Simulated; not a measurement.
Results of a calculation; reference values are marked as such.
Species: Co XXV. Configuration: 2s1 3d2 (not the ground configuration). Level of theory: non-relativistic Kohn-Sham, Wu-Cohen GGA, spin-polarised, spherical densities, point nucleus; open shells are filled with parallel spins first (a radial shooting solver on a logarithmic mesh with Libxc functionals).

Unscreened Slater integrals over Kohn-Sham orbitals (hartree). They are taken over the spin-up orbitals.

integral,value
"F0(3d,3d)",2.2440
"F2(3d,3d)",1.1790
"F4(3d,3d)",0.76745
"F0(3d,2s)",2.7194
"G2(3d,2s)",0.92573
"F0(2s,2s)",4.0346

Derived for the open shells (J is the average intra-shell exchange parameter used in DFT+U). 3d: Racah B = F2/49 - 5 F4/441 = 0.01536 hartree, C = 35 F4/441 = 0.06091 hartree, C/B = 3.97, F4/F2 = 0.651, J = (F2 + F4)/14 = 0.1390 hartree.

Time and hardware: the calculation behind this needed 0.07 s of wall time on one thread (processor not recorded).
